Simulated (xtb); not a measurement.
Species: CF2I, net charge 0, doublet state. SMILES: I[C](F)F

Atoms: C1, F2, F3, I4. Bonds: C1-F2, C1-F3, C1-I4.

Optimised bond lengths (Å) and angles (degrees) at several levels: GFN-FF with xtb; GFN1-xTB with xtb; GFN2-xTB with xtb.

| coordinate | GFN-FF | GFN1-xTB | GFN2-xTB |
|---|---|---|---|
| C1-F2 | 1.278 | 1.325 | 1.324 |
| C1-I4 | 2.067 | 2.091 | 2.093 |
| F2-C1-F3 | 124.6 | 108.8 | 109.3 |
| F2-C1-I4 | 117.7 | 116.3 | 115.8 |
